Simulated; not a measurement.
Geometry optimisation, RKS r2SCAN/def2-mTZVP.

Input:

```yaml
crystal:
  periodic: [false, false, false]
  atoms:
    - { symbol: B, position_ang: [-1.44411, -0.472681, 0.304651] }
    - { symbol: C, position_ang: [1.314069, -1.377281, 0.527631] }
    - { symbol: "N", position_ang: [-1.095852, 0.603094, -0.198441] }
    - { symbol: C, position_ang: [-0.652734, 1.811359, -0.765884] }
    - { symbol: H, position_ang: [0.950565, -0.485449, 0.040379] }
    - { symbol: H, position_ang: [-1.792769, -1.482219, 0.777747] }
    - { symbol: H, position_ang: [0.871229, -2.254135, 0.053724] }
    - { symbol: H, position_ang: [1.028054, -1.349936, 1.579816] }
    - { symbol: H, position_ang: [2.400722, -1.446789, 0.45675] }
    - { symbol: H, position_ang: [-0.396919, 2.541036, 0.010068] }
    - { symbol: H, position_ang: [0.240681, 1.654507, -1.382679] }
    - { symbol: H, position_ang: [-1.422935, 2.258295, -1.403661] }
basis:
  gaussian: { orbitals: def2-mTZVP }
hamiltonian:
  xc: r2scan
relax:
  f_tol: 0.03
  max_steps: 50
```

Command:

```bash
$ dft run input.yaml --threads 2 --pin off --max-ram 3072MiB --backend cpu --events-out ev --progress --plain --runs-dir out
```

Problem. Where does it end, and by what steps?

Solution. The run converged. The force dipped under the threshold on the way, but the program's further checks kept it going. After 10 steps the energy has fallen by 0.161 eV; H6 moved furthest, 0.62 Å.

```json
{"step": "0", "energy less start (eV)": "0.0000", "largest force component (eV/Å)": "0.419", "accepted": "yes"}
{"step": "1", "energy less start (eV)": "-0.1205", "largest force component (eV/Å)": "0.136", "accepted": "yes"}
{"step": "2", "energy less start (eV)": "-0.1518", "largest force component (eV/Å)": "0.145", "accepted": "yes"}
{"step": "3", "energy less start (eV)": "-0.1393", "largest force component (eV/Å)": "1.366", "accepted": "no"}
{"step": "4", "energy less start (eV)": "-0.1563", "largest force component (eV/Å)": "0.051", "accepted": "yes"}
{"step": "5", "energy less start (eV)": "-0.1597", "largest force component (eV/Å)": "0.076", "accepted": "yes"}
{"step": "6", "energy less start (eV)": "-0.1565", "largest force component (eV/Å)": "0.568", "accepted": "no"}
{"step": "7", "energy less start (eV)": "-0.1603", "largest force component (eV/Å)": "0.013", "accepted": "yes"}
{"step": "8", "energy less start (eV)": "-0.1611", "largest force component (eV/Å)": "0.010", "accepted": "yes"}
{"step": "9", "energy less start (eV)": "-0.1612", "largest force component (eV/Å)": "0.005", "accepted": "yes"}
{"step": "10", "energy less start (eV)": "-0.1614", "largest force component (eV/Å)": "0.014", "accepted": "yes"}
```

```xyz
12
Properties=species:S:1:pos:R:3
B -1.886 -0.248 0.249
C 1.699 -1.604 0.601
N -1.395 0.774 -0.248
C -0.833 1.933 -0.813
H 1.406 -0.663 0.137
H -2.350 -1.213 0.718
H 1.206 -2.428 0.086
H 1.396 -1.597 1.649
H 2.780 -1.729 0.535
H -0.577 2.665 -0.039
H 0.084 1.699 -1.366
H -1.529 2.411 -1.509
```

The run took 21 s on 2 threads of Intel(R) Xeon(R) Platinum 8488C (Sapphire Rapids), with other jobs on the host, peak memory 0.21 GiB.
